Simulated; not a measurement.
# A geometry optimisation of CH4FOSi− with BLYP-D3(BJ)/def2-SVPD

The starting geometry of this gas-phase singlet was optimised with GFN2-xTB.

```csv
atom,x (Å),y (Å),z (Å)
C,-2.6676,0.1066,-1.8116
F,-3.2643,-1.7485,1.1135
O,-3.3742,-1.1413,-1.4571
Si,-2.7643,-0.5909,-0.0365
H,-3.3946,0.7928,-2.2594
H,-1.8885,-0.1399,-2.5407
H,-1.3295,-0.8502,0.2117
H,-3.5144,0.4998,0.6225
```

Q: Predict what it relaxes into with BLYP-D3(BJ)/def2-SVPD.

A: It keeps its bonds.

The energy falls by 0.25 eV over 7 steps:

| step | E − E(last) (eV) |
| --- | --- |
| 1 | 0.253 |
| 2 | 0.080 |
| 3 | 0.006 |
| 4 | 0.001 |
| 5 | 0.000 |
| 6 | 0.000 |
| 7 | 0.000 |

Final geometry (Å):

```xyz
8

C    -2.6936    0.0792   -1.8621
F    -3.3191   -1.8241    1.0731
O    -3.4215   -1.2085   -1.4970
Si   -2.7532   -0.5726   -0.0353
H    -3.4060    0.8140   -2.2989
H    -1.8761   -0.1323   -2.5867
H    -1.2936   -0.7758    0.3233
H    -3.4341    0.5485    0.7260
```

Frequencies at the end are all real (lowest 188 cm⁻¹). Run with an electronic-structure code, 25 s on 2 threads of Intel(R) Xeon(R) Processor @ 2.50GHz (Skylake/Cascade Lake), with other jobs on the host.
